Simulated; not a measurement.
Reactions of C3H8OSi (`CC[Si]OC`).

Isolated molecules relaxed with PBE0-D4/def2-TZVP; ΔE leaves out vibrations. CBS: MP2 limit from def2 TZ/QZ plus the TZ coupled-cluster correction, frozen cores. This one scheme is used for every species. DFT in def2-TZVPP. Triplets are unrestricted, without spin–orbit coupling. Each species was taken in one conformer, which may not be the lowest.

```tsv
reaction	CCSD(T)/CBS(def2) (kJ/mol)
`CC[Si]OC` → `C1C[SiH2]CO1`	21
`CC[Si]OC` → `CO[Si]C` + `[CH2]` (triplet)	422
`CC[Si]OC` → `CC1OC[SiH2]1`	?
`CC[Si]OC` → `OC1([SiH3])CC1`	?
`CC[Si]OC` + CH₃OH → `CO[Si]OC` + `CC`	-159
`CC[Si]OC` + `O[SiH3]` → `CC[Si]O[SiH3]` + CH₃OH	-10
`CC[Si]OC` → `C=CCO[SiH3]`	-18
`CC[Si]OC` + HCl → `CO[Si]Cl` + `CC`	?
`CC[Si]OC` + H₂ → `CO[Si]C` + CH₄	-82
`CC[Si]OC` + H–F → `CC[Si]F` + CH₃OH	-29
```

**Question.** Fill in the missing values. (Estimate.)

**Answer.** The program gave: `CC[Si]OC` → `CC1OC[SiH2]1`: +99.3 kJ/mol; `CC[Si]OC` → `OC1([SiH3])CC1`: +98.1 kJ/mol; `CC[Si]OC` + HCl → `CO[Si]Cl` + `CC`: -169.2 kJ/mol.

Largest T1 diagnostic: 0.014, for `CO[Si]C`.

Wall times of runs on species here: PBE0-D4/def2-TZVP vibrational analysis (16 runs), 0.15 s to 3.1 min each. They ran on 2 to 4 threads of AMD EPYC 7R13 (where recorded). Some shared hosts; development build.
